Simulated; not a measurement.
Species: Pa3.75+. Configuration: [Xe] 4f14 5d10 5f(up 1, down 1) 6p6 6s(up 1, down 0.25) (fractional occupations, a model configuration). Method: scalar-relativistic Kohn-Sham, r2SCAN, spin-polarised, spherical densities, finite nucleus; meta-GGA in the generalised Kohn-Sham scheme; Fermi nuclear charge, rms radius 5.6995 fm; computed with a radial shooting solver on a logarithmic mesh with Libxc functionals.

Radial electron density D(r) = 4 pi r^2 rho(r):

r (bohr)   D(r) (e/bohr)  spin D(r)
0.0005527          9.245    0.00142
0.000743           13.96    0.00212
0.000991           20.57    0.00310
0.001332           30.12    0.00447
0.001777           42.72    0.00619
0.002389           59.40    0.00832
0.003212           79.40     0.0106
0.004285           100.2     0.0123
0.00576            119.0     0.0126
0.007683           129.8     0.0106
0.01033            129.2    0.00601
0.01389            119.9    0.00159
0.01852            115.5    0.00314
0.0249             131.6     0.0152
0.03322            163.2     0.0287
0.04466            177.9     0.0217
0.06004            155.2   -0.00270
0.08008            141.5     0.0125
0.1077             166.6     0.0557
0.1436             156.7     0.0165
0.1931             107.5     0.0218
0.2596             115.7      0.103
0.3462             111.9   -0.00253
0.4655             59.15      0.147
0.6208             39.07      0.185
0.8346             30.47    -0.0293
1.122              15.83      0.550
1.497              9.424      0.780
2.012              4.933      0.278
2.684              1.295     0.0157
3.608             0.1206   -0.00334
4.851           0.003482  -0.000206

D(r) has 4 maxima, at r = 0.00880, 0.0429, 0.120, 0.297 bohr, and minima at 0.0175, 0.0757, 0.213 bohr, inside which lie 1.84, 10.82, 30.11 electrons.

The calculation behind this took 0.36 s (wall time) on one thread (processor not recorded).
